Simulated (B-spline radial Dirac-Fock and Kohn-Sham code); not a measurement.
**Magnetic form factor of the 4d shell of No⁵⁹⁺**

System: No⁵⁹⁺, configuration [Kr] 4d7.

Model: configuration-average Dirac-Fock orbitals. Program: an atomic code on a B-spline grid. ⟨j_K⟩ is the integral of the 4d radial density with the spherical Bessel function j_K(4πsr), s = sin θ/λ.

| s (Å⁻¹) | ⟨j0⟩ | ⟨j2⟩ | ⟨j4⟩ |
| --- | --- | --- | --- |
| 0 | 1.0000 | 0.0000 | 0.0000 |
| 0.05 | 0.9985 | 0.0006 | 0.0000 |
| 0.1 | 0.9939 | 0.0025 | 0.0000 |
| 0.15 | 0.9862 | 0.0055 | 0.0000 |
| 0.2 | 0.9756 | 0.0097 | 0.0000 |
| 0.25 | 0.9621 | 0.0150 | 0.0001 |
| 0.3 | 0.9459 | 0.0214 | 0.0002 |
| 0.35 | 0.9270 | 0.0288 | 0.0003 |
| 0.4 | 0.9055 | 0.0371 | 0.0005 |
| 0.45 | 0.8818 | 0.0462 | 0.0008 |
| 0.5 | 0.8559 | 0.0560 | 0.0012 |
| 0.6 | 0.7985 | 0.0772 | 0.0024 |
| 0.7 | 0.7349 | 0.1000 | 0.0043 |
| 0.8 | 0.6670 | 0.1233 | 0.0071 |
| 0.9 | 0.5965 | 0.1462 | 0.0107 |
| 1 | 0.5253 | 0.1678 | 0.0154 |
| 1.1 | 0.4551 | 0.1873 | 0.0211 |
| 1.2 | 0.3872 | 0.2040 | 0.0278 |
| 1.4 | 0.2637 | 0.2274 | 0.0439 |
| 1.6 | 0.1621 | 0.2357 | 0.0625 |

Radial moments of the shell: ⟨r²⟩ = 0.08362, ⟨r⁴⟩ = 0.01021, ⟨r⁶⟩ = 0.001632 in powers of bohr.

Values without a named source are computed, but for edge energies of neutral atoms, which are taken from tables.
